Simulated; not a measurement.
Species: the americium ion Am21+. Configuration: [Xe] 4f14 5d6 (the NIST ground configuration). All-electron calculation, scalar-relativistic Kohn-Sham, PBE, spin-polarised, spherical densities, point nucleus; open shells are filled with parallel spins first (spin-orbit coupling, left out, can overturn this in heavy ions). Program: a radial shooting solver on a logarithmic mesh with Libxc functionals.

Radial electron density D(r) = 4 pi r^2 rho(r):

r (bohr)  D(r) (e/bohr)  spin D(r)
0.002114          62.69  -0.000720
0.002797          82.08  -0.000912
0.003701          103.0   -0.00109
0.004897          122.3   -0.00122
0.006428          135.3   -0.00125
0.008505          138.5   -0.00108
0.01125           131.5  -0.000336
0.01477           122.3    0.00268
0.01954           125.3     0.0154
0.02586           150.2     0.0607
0.03394           180.9      0.188
0.04491           185.4      0.489
0.05942           158.7      0.974
0.07862           151.9       1.34
0.1032            178.4      0.978
0.1365            166.0     0.0723
0.1807            117.4      0.555
0.2371            122.8       2.41
0.3138            124.7       1.64
0.4151            71.39    0.00567
0.5449            41.53       4.14
0.721             30.13       7.83
0.954             11.24       4.18
1.262             1.500      0.700
1.657           0.06341     0.0346
2.192         0.0004866   0.000289

D(r) has 4 maxima, at r = 0.00798, 0.0405, 0.114, 0.278 bohr, and minima at 0.0164, 0.0714, 0.199 bohr, inside which lie 1.83, 10.80, 30.09 electrons.

The run behind this took 0.3 s of wall time on one thread (processor not recorded).
